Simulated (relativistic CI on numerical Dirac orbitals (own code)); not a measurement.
Fr³⁸⁺: sensitivity of the levels to the model

Base calculation: Dirac-Coulomb-Breit CI, KLI orbitals optimised for each configuration, model QED (radiative potential, 1s self-energy scaled to tabulated hydrogen-like ionisation energies), unscaled Slater integrals.

CI space (outside the closed core [Ar] 3d10): 4s²4p⁶4d¹⁰4f³, 4s²4p⁶4d⁹4f⁴, 4s²4p⁶4d¹⁰4f²5s, 4s²4p⁵4d¹⁰4f⁴, 4s²4p⁶4d¹⁰4f²5p, 4s²4p⁶4d¹⁰4f5s², 4s²4p⁶4d¹⁰4f5s5p, 4s4p⁶4d¹⁰4f⁴, 4s²4p⁶4d¹⁰4f²5d, 4s²4p⁴4d¹⁰4f⁵, 4s²4p⁶4d⁹4f³5s, 4s²4p⁶4d¹⁰4f5p², 4s²4p⁶4d¹⁰4f5s5d, 4s²4p⁶4d⁹4f²5s², 4s²4p⁶4d¹⁰4f²5f, 4s²4p⁶4d⁹4f³5p, 4s²4p⁶4d¹⁰4f5p5d, 4s²4p⁶4d¹⁰4f²5g, 4p⁶4d¹⁰4f⁵, 4s²4p⁶4d¹⁰4f²6s, 4s²4p⁶4d¹⁰4f5d², 4s²4p⁶4d¹⁰4f²6p, 4s²4p⁵4d¹⁰4f²5s², 4s²4p⁵4d¹⁰4f³5s, 4s²4p⁶4d¹⁰4f²6d, 4s²4p⁶4d¹⁰4f²6g, 4s²4p⁶4d¹⁰4f²7s, 4s4p⁶4d¹⁰4f²5s², 4p⁶4d¹⁰4f⁴5s. Levels of other configurations are missing.

Variants: (1) configuration mixing switched off. Shifts of the energy above 4s²4p⁶4d¹⁰4f³ ⁴I°9/2, in cm⁻¹, for the lowest level and the first level of each name with at least 55 % of one term (blank where a level changes its place among those of its configuration and J or its character, or is not in the variant):

```tsv
Level	Base	Δ(1)
4s²4p⁶4d¹⁰4f³ ⁴I°9/2	0	0
4s²4p⁶4d¹⁰4f³ ⁴I°11/2	69215	-307
4s²4p⁶4d¹⁰4f³ ⁴I°13/2	109822	-60
4s²4p⁶4d¹⁰4f³ ⁴F°5/2	118898	+2166
4s²4p⁶4d¹⁰4f³ ⁴G°7/2	142673	+2542
4s²4p⁶4d¹⁰4f³ ⁴D°1/2	163276	+2827
4s²4p⁶4d¹⁰4f³ ²K°13/2	169326	+116
4s²4p⁶4d¹⁰4f³ ²D°5/2	223386	+2062
4s²4p⁶4d¹⁰4f³ ²H°9/2	231792	+3239
4s²4p⁶4d¹⁰4f³ ⁴D°7/2	238338	+4331
4s²4p⁶4d¹⁰4f³ ²P°1/2	238740	+2528
4s²4p⁶4d¹⁰4f³ ²I°13/2	245145	+1113
4s²4p⁶4d¹⁰4f³ ²L°17/2	251308	+1581
4s²4p⁶4d⁹4f⁴ ⁶G3/2	2194070	-3840
```

At this charge energies of transitions that change n are usually good to better than 1 %, and those within a shell (Δn = 0) to a few per cent. Terms inside the open d or f shell come out 10 to 20 % too wide with unscaled integrals.

Ionisation energy from the two ground configurations alone: base 1653.61 eV. The NIST ASD value (theoretical) is 1670 eV.

LS names give the leading component of a level, which can be under half, so a name can repeat, a term be missing and a line seem to break the LS rules.

Two timed runs behind this needed 15 s of wall time each, on one thread (processor not recorded).
